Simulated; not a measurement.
Born–Oppenheimer molecular dynamics of BBrF2H2 (6 atoms, charge 0, multiplicity 1). It starts at the highest image of a converged band, a first-order saddle point between two minima.

Method: RKS PBE/def2-SVP.

| Quantity | Value |
| --- | --- |
| ensemble | NVE (velocity Verlet) |
| time step | 0.5 fs |
| steps asked | 200 |
| starting velocities drawn for | 100 K |
| seed | 6476 |

First frame:

```xyz
6
Properties=species:S:1:pos:R:3
B 0.011 0.228 0.015
F 0.024 -0.132 1.554
F 1.161 -0.160 -0.526
H -1.061 -0.015 -0.485
Br 0.067 2.354 0.598
H 0.066 1.007 1.702
```

What does the run give?

All steps were run.

```json
{
  "steps done": "200",
  "time covered": "100 fs",
  "mean temperature over the second half": "242 K",
  "spread of the potential energy over the second half": "3.3 meV per atom",
  "mean potential energy of the second half above the start": "-12.3 meV per atom"
}
```

The conserved energy stayed within 0.022 meV per atom of its start (net change -0.014 meV per atom), so the integration is sound. The kinetic energy rose, since the run started high on the potential surface and went downhill. It ends in pieces (BBrFH + FH), so much of that is their flight and rotation, not heat. A run of 0.1 ps of so small a system gives no equilibrium averages. The orbitals stay closed-shell, which can raise the energy where a bond breaks towards radicals; this wasn't checked here.

What happens to the structure?

Between its relaxed ends the band would form B1–Br5, F2–H6 and break B1–F2, Br5–H6. These pairs go: B1–Br5 2.21 → 1.92 Å, F2–H6 1.15 → 0.95 Å, B1–F2 1.58 → 2.78 Å, Br5–H6 1.74 → 2.83 Å. In the last frame they stand as after the step (other bonds may differ from the relaxed reactants and products). It ends as BBrFH + FH. Pairs count as bonded within 1.25 times the sum of covalent radii (0.12 Å more for H–H). The details hang on the random start.

How do temperature and energy run in time?


| time (fs) | T (K) | potential energy less start (eV) | conserved less start (meV/atom) |
| --- | --- | --- | --- |
| 0 | 100 | 0.000 | 0.00 |
| 5 | 99 | 0.001 | 0.00 |
| 10 | 127 | -0.014 | 0.00 |
| 15 | 184 | -0.044 | 0.00 |
| 20 | 237 | -0.071 | 0.00 |
| 25 | 264 | -0.085 | 0.01 |
| 30 | 280 | -0.093 | 0.01 |
| 35 | 290 | -0.098 | 0.01 |
| 40 | 285 | -0.096 | 0.01 |
| 45 | 285 | -0.095 | 0.00 |
| 50 | 297 | -0.102 | -0.01 |
| 55 | 306 | -0.106 | -0.02 |
| 60 | 288 | -0.097 | -0.02 |
| 65 | 258 | -0.082 | -0.01 |
| 70 | 243 | -0.074 | 0.00 |
| 75 | 242 | -0.073 | 0.01 |
| 80 | 238 | -0.071 | 0.01 |
| 85 | 222 | -0.063 | 0.00 |
| 90 | 205 | -0.054 | -0.01 |
| 95 | 190 | -0.047 | -0.02 |
| 100 | 178 | -0.040 | -0.01 |

Run time: 3.5 min on 2 threads of Arm Neoverse V1, with other jobs on the host, peak memory 0.12 GiB.
